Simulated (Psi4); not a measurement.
Here is a job for Psi4.
```
memory 2 GB

molecule mol {
1 1
C    -0.019277    0.751129    0.000910
O    -0.019451   -0.710029    0.073094
H    -1.053935    1.084796    0.062118
H     0.899563   -1.056043    0.066199
H     0.525466    1.124354    0.866679
H     0.439888    1.112447   -0.918223
H    -0.539715   -1.092092   -0.666982
}

set {
  basis 6-31g
  reference rhf
}

energy('dlpno-mp2')
print_variables()
```

Task: What does this run give for the total energy, MP2 correlation energy, number of basis functions, nuclear repulsion energy?

Result: 
The total energy is -115.5064 Eh and the MP2 correlation energy is -0.2161 Eh. The number of basis functions is 28. The nuclear repulsion energy is 46.4113 Eh.
